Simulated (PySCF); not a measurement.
C₄H₁₃BCl₂N₂Si.
InChI=1S/C4H13BCl2N2Si/c1-8(2)10-9(3)4-5(6)7/h4,10H2,1-3H3

Torsions of this conformer, `[CH3:1][N:2]([CH3:3])[SiH2:4][N:5]([CH3:6])[CH2:7][B:8]([Cl:9])[Cl:10]`: C1–N2–Si4–N5 55°, N2–Si4–N5–C6 41°, Si4–N5–C7–B8 -87°, N5–C7–B8–Cl9 -87°.

The closed-shell ground state was solved at several levels (PySCF, density fitting, gas phase, non-relativistic). One conformer (not necessarily the lowest) at the PBE0-D3(BJ)/def2-SVP geometry, without solvent, vibrations or thermal averaging.

```json
{"level": "HF/pcSseg-1", "basis functions": "256", "HOMO (eV)": "-9.54", "LUMO (eV)": "2.84", "gap (eV)": "12.38", "dipole (D)": "2.81"}
{"level": "CAM-B3LYP/def2-SVPD", "basis functions": "322", "HOMO (eV)": "-7.78", "LUMO (eV)": "0.12", "gap (eV)": "7.90", "dipole (D)": "2.69"}
```

(1) Estimate the row for PBE0/pcSseg-1, a basis of 256 functions; the other rows only guide the guess.

(2) Over all these levels, which gives the widest orbital gap and which the narrowest?

(3) How far do the dipole and the HOMO energy spread over the levels?

## Answers

(1) HOMO -6.45 eV, LUMO -0.94 eV, gap 5.51 eV, dipole 2.97 D.

(2) HF/pcSseg-1 (Hartree–Fock, all exact exchange) has the widest, 12.38 eV, and PBE0/pcSseg-1 (global hybrid, 25 % exact exchange) the narrowest, 5.51 eV. The two share the basis. From the narrowest to the widest the HOMO moves by -3.09 eV and the LUMO by +3.78 eV. The HOMO need not be the same orbital at Hartree–Fock and at DFT levels.

(3) The dipole runs from 2.69 to 2.97 D (mean 2.82 D) and the HOMO from -9.54 to -6.45 eV.

Wall time of the runs with 23 atoms in the input: HF/pcSseg-1 NMR shielding, 42 s; PBE0/pcSseg-1 NMR shielding, 74 s; TDDFT CAM-B3LYP/def2-SVPD, 9.7 min. They ran on one thread of Arm Neoverse V2. This isn't a like-for-like benchmark. The hosts were shared with other jobs, which can slow a run.
